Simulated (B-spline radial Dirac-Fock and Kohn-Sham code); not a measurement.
## Binding energies of Ac⁶⁺ at several levels of theory

System: actinium as Ac⁶⁺ in the configuration [Xe] 4f14 5d10 6s2 6p3.

The density-functional columns are spherical, spin-unpolarised Dirac-Kohn-Sham results without Breit or QED terms: −ε is minus the orbital energy of the initial state and ΔSCF the difference of two total energies. The reference in the last column comes from Dirac-Fock (average of configuration) total-energy differences with a finite nucleus, the Breit interaction including its frequency dependence, and self-energy and vacuum-polarisation corrections. All numbers are from an atomic code on a B-spline grid, in eV; a selection of levels is shown. The Kohn-Sham columns are given as differences from the reference. For the 1s level of heavy atoms much of the gap between ΔSCF and the reference is the Breit and QED part, -655.1 eV here; for other levels the error of the functional can be larger.

| level | PBE −ε − DF | PBE ΔSCF − DF | LDA −ε − DF | LDA ΔSCF − DF | Dirac-Fock |
| --- | --- | --- | --- | --- | --- |
| K (1s) | -5.1 | +730.6 | -84.5 | +648.3 | 106827.5 |
| L1 (2s) | -173.5 | -31.3 | -186.1 | -43.6 | 19927.5 |
| L2 (2p1/2) | -112.0 | +73.2 | -118.2 | +67.2 | 19157.2 |
| L3 (2p3/2) | -149.7 | -2.6 | -152.5 | -5.2 | 15945.5 |
| M1 (3s) | -110.5 | -65.2 | -113.9 | -68.4 | 5084.2 |
| M2 (3p1/2) | -89.2 | -40.2 | -90.6 | -41.4 | 4737.4 |
| M3 (3p3/2) | -91.0 | -48.2 | -91.5 | -48.5 | 3997.3 |
| M4 (3d3/2) | -67.5 | -16.3 | -67.3 | -16.0 | 3446.5 |
| M5 (3d5/2) | -70.2 | -21.0 | -69.8 | -20.6 | 3296.0 |
| N1 (4s) | -66.7 | -44.4 | -68.3 | -46.0 | 1350.5 |
| N2 (4p1/2) | -57.3 | -35.0 | -58.1 | -35.7 | 1195.4 |
| N3 (4p3/2) | -56.2 | -35.5 | -57.0 | -36.3 | 1004.3 |
| N4 (4d3/2) | -42.6 | -21.9 | -42.7 | -21.9 | 755.2 |
| N5 (4d5/2) | -42.4 | -22.1 | -42.5 | -22.2 | 719.7 |
| N6 (4f5/2) | -22.2 | -1.5 | -21.7 | -1.0 | 391.0 |
| N7 (4f7/2) | -22.5 | -2.0 | -22.1 | -1.5 | 382.4 |
| O1 (5s) | -26.9 | -14.2 | -26.7 | -13.9 | 351.9 |
| O3 (5p3/2) | -21.4 | -9.9 | -21.3 | -9.8 | 248.5 |
| O4 (5d3/2) | -10.2 | +0.3 | -10.0 | +0.5 | 156.7 |
| O5 (5d5/2) | -10.3 | 0.0 | -10.1 | +0.2 | 150.4 |
| P1 (6s) | -6.2 | +0.9 | -5.7 | +1.4 | 105.6 |
| P2,3 (6p) | -5.1 | +1.1 | -4.7 | +1.6 | 81.95 |

Values without a named source are computed, but for edge energies of neutral atoms, which are taken from tables.

Time and hardware: one of the runs behind this took 16 s (wall time) on one thread of Intel Xeon Platinum 8375C (Ice Lake). The host was shared with other jobs, which can slow a run.
